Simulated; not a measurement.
All-electron atom: Np X in [Hg] 5f1 6p3.

Calculated with a radial shooting solver on a logarithmic mesh with Libxc functionals: scalar-relativistic Kohn-Sham, exchange-only LDA, spin-polarised, spherical densities, point nucleus; open shells are filled with parallel spins first (spin-orbit coupling, left out, can overturn this in heavy ions).

Energy parts (eV):
| part | energy |
|---|---|
| total | -781643.82 |
| kinetic | 924981.42 |
| electron-nucleus | -1973767.41 |
| Hartree | 279466.92 |
| exchange | -12324.76 |

Orbitals (lengths in bohr, moments of r in powers of bohr; <r^-3> diverges for s and p1/2):
orbital,occ.,eigenvalue (eV),<r^-3>
1s up,1,-119267.8,-
1s down,1,-119267.6,-
2s up,1,-22497.47,-
2s down,1,-22497.35,-
2p up,3,-18634.23,49740
2p down,3,-18634.08,49740
3s up,1,-5796.519,-
3s down,1,-5796.254,-
3p up,3,-4727.814,12120
3p down,3,-4727.533,12120
3d up,5,-3818.463,1333
3d down,5,-3818.219,1333
4s up,1,-1580.958,-
4s down,1,-1580.658,-
4p up,3,-1232.057,3208
4p down,3,-1231.749,3208
4d up,5,-887.3923,322.4
4d down,5,-887.0579,322.4
4f up,7,-523.9322,72.43
4f down,7,-523.5509,72.46
5s up,1,-451.3153,-
5s down,1,-450.3036,-
5p up,3,-341.7228,784.9
5p down,3,-340.4881,788.1
5d up,5,-227.5448,66.06
5d down,5,-225.8332,66.85
6s up,1,-163.1959,-
6s down,1,-158.9422,-
6p up,3,-130.7611,188.4
6p down,0,-126.0574,190.6
5f up,1,-120.6010,9.017
5f down,0,-117.6146,9.407
6d up,0,-95.4914,15.53
6d down,0,-91.0247,14.95
7s up,0,-82.2322,-
7s down,0,-79.3046,-

The highest occupied level is 5f up at -120.60 eV. The configuration is held as typed, so some empty levels lie below it. Spin moment in Bohr magnetons: 4. The density falls to 0.001 e/bohr^3 at r = 2.84 bohr. For comparison, the ionisation energy in NIST's Atomic Spectra Database is 136 eV (theoretical). In exact Kohn-Sham theory the highest level is minus the ionisation energy; the functional's error, spin-orbit coupling or QED terms that a run lacks, the filling of open shells and the uncertainty of a tabulated value can all part the two.

The run behind this took 0.36 s of wall time on one thread (processor not recorded).
